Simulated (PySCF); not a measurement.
An excited-state table with gaps

Compound: TiMeCl3, CH3Cl3Ti (singlet state).
Cartesian coordinates in Å at the PBE0-D3(BJ)/def2-SVP level; atoms count from 1:
```xyz
8
CH3Cl3Ti angstrom
Ti    -0.0992   -0.0074   -0.9333
C      0.1581   -0.0145    1.0572
H     -0.8391    0.0321    1.5240
H      0.7605    0.8675    1.3278
H      0.6773   -0.9467    1.3316
Cl     1.9156   -0.0102   -1.7339
Cl    -1.2118    1.8095   -1.3225
Cl    -1.2232   -1.8160   -1.3346
```

The calculation used TDDFT CAM-B3LYP/def2-SVPD, vertical, gas phase, core orbitals frozen in the response in PySCF.

Lowest singlets, with some entries withheld (?). Orbitals of the list HOMO-3 to LUMO+2 that lie within 0.01 eV of each other are written together with a slash and their weights summed (≥ marks a lower bound); for degenerate orbitals outside that list single weights are arbitrary.

| state | λ (nm) | f | main configurations (H = HOMO, L = LUMO) |
| --- | --- | --- | --- |
| S1 | 354.4 | ? | H→L/L+1 (≥90%) |
| S2 | 353.8 | ? | H→L/L+1 (≥90%) |
| S3 | 286.0 | 0.0011 | ? |
| S4 | 285.2 | ? | H→L+3 (91%) |
| S5 | 256.6 | 0.0034 | H-1→L/L+1 (≥88%) |
| S6 | 256.3 | 0.0035 | H-1→L/L+1 (≥87%) |
| S7 | ? | 0.0000 | H-3/H-2→L/L+1 (≥84%) |
| S8 | 237.4 | 0.0089 | H-3/H-2→L/L+1 (≥83%) |
| S9 | 234.8 | ? | H-3/H-2→L/L+1 (≥64%), H-4→L/L+1 (≥10%) |
| S10 | 234.7 | ? | H-3/H-2→L/L+1 (≥64%), H-4→L/L+1 (≥10%) |
| S11 | ? | 0.0024 | H-1→L+2 (56%), H-4→L/L+1 (≥31%) |
| S12 | ? | 0.0021 | H-1→L+3 (54%), H-4→L/L+1 (≥33%) |
| S13 | 223.9 | 0.0000 | H-5→L/L+1 (≥36%), H-6→L/L+1 (≥34%), H-3/H-2→L+2 (≥9%) |
| S14 | 218.4 | 0.034 | H-4→L/L+1 (≥20%), H-3/H-2→L+2 (≥19%), H-3/H-2→L+3 (≥17%) |
| S15 | 218.4 | 0.033 | H-3/H-2→L+2 (≥19%), H-4→L/L+1 (≥18%), H-3/H-2→L+3 (≥18%) |

Fill in the withheld entries.

- S1: f = 0.0002
- S2: f = 0.0002
- S3: H→L+2 (90%)
- S4: f = 0.0011
- S7: λ = 240.9 nm
- S9: f = 0.013
- S10: f = 0.013
- S11: λ = 229.0 nm
- S12: λ = 228.7 nm

How far apart are S7 and S13, in eV and cm⁻¹?

5.538 − 5.148 = 0.390 eV, or about 3150 cm⁻¹.

Where do the lowest triplets lie (Tamm–Dancoff)?

T1 3.10 eV, H→L/L+1 (≥89%); T2 3.11 eV, H→L/L+1 (≥89%); T3 3.96 eV, H→L+2 (89%). E(S1) − E(T1) = +0.39 eV.

What is the mean static polarisability from the same response equations?

92.3 au (13.68 Å³), with principal values 89.0, 93.8 and 94.2 au.

Time and hardware: the TDDFT CAM-B3LYP/def2-SVPD run behind this (8 atoms in its input) took 60 s on one thread of AMD EPYC, with a peak memory of 0.76 GiB. The host was shared with other jobs, which can slow a run.
